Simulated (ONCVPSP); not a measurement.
## Plane-wave convergence, ONCV potential for Sm (Z = 62)

samarium, optimised norm-conserving Vanderbilt (ONCV), made with ONCVPSP 4.0.1 (PBE, non-relativistic). Core [Kr] 4d10 4f5, reference 5s2 5p6 5d1 6s2. Waves: 5s+6s: rc 2.35 bohr, ncon 3, nbas 6, qcut 6.5 1/bohr, 2 projectors; 5p: rc 1.90 bohr, ncon 5, nbas 9, qcut 4.1 1/bohr, 2 projectors, debl 3.9 Ha; 5d: rc 2.25 bohr, ncon 4, nbas 7, qcut 4.9 1/bohr, 2 projectors, debl 0.8 Ha; f scattering state at 0.05 Ha: rc 2.15 bohr, ncon 5, nbas 8, qcut 5 1/bohr, 2 projectors, debl 2.7 Ha. Local part: polynomial inside 1.80 bohr (lpopt 5, dvloc0 6 Ha). Core correction: none.

Question: For each optimised wave give the share of its norm inside rc, the residual kinetic energy above qcut (Ha) and the cutoffs (Ha) for errors of 10, 1, 0.1 and 0.01 mHa per electron.

Answer:

| wave | norm inside rc | residual KE | 10 mHa | 1 mHa | 0.1 mHa | 0.01 mHa |
| --- | --- | --- | --- | --- | --- | --- |
| 5s | 0.950 | 1.1e-07 | 8.3 | 11.2 | 13.4 | 15.3 |
| 6s | 0.061 | 6.8e-09 | 6.2 | 10.3 | 13.2 | 15.6 |
| 5p | 0.708 | 7.8e-03 | 6.1 | 55.0 | 70.6 | 78.4 |
| p projector 2 | 0.128 | 3.1e-02 | 11.6 | 41.3 | 79.0 | 90.9 |
| 5d | 0.428 | 2.1e-06 | 5.7 | 7.9 | 9.6 | 11.2 |
| d projector 2 | 0.217 | 4.5e-06 | 6.3 | 8.4 | 10.2 | 11.7 |
| f projector 1 | 0.000 | 1.1e-04 | 0.1 | 0.5 | 13.0 | 45.7 |
| f projector 2 | 0.182 | 7.4e-01 | 64.8 | 73.3 | 80.8 | 97.6 |

The occupied waves need 55 Ha and 71 Ha for 1 and 0.1 mHa. Rows with under 1 % of the norm inside rc give no meaningful cutoff. Note: ghosts flagged at negative energy: f at -23.5 eV; no localised positive-energy state flagged. A true bound ghost makes a file unfit for plane-wave use.

Run time: the ONCVPSP run behind this took 5.5 s of wall time on one thread (processor not recorded).
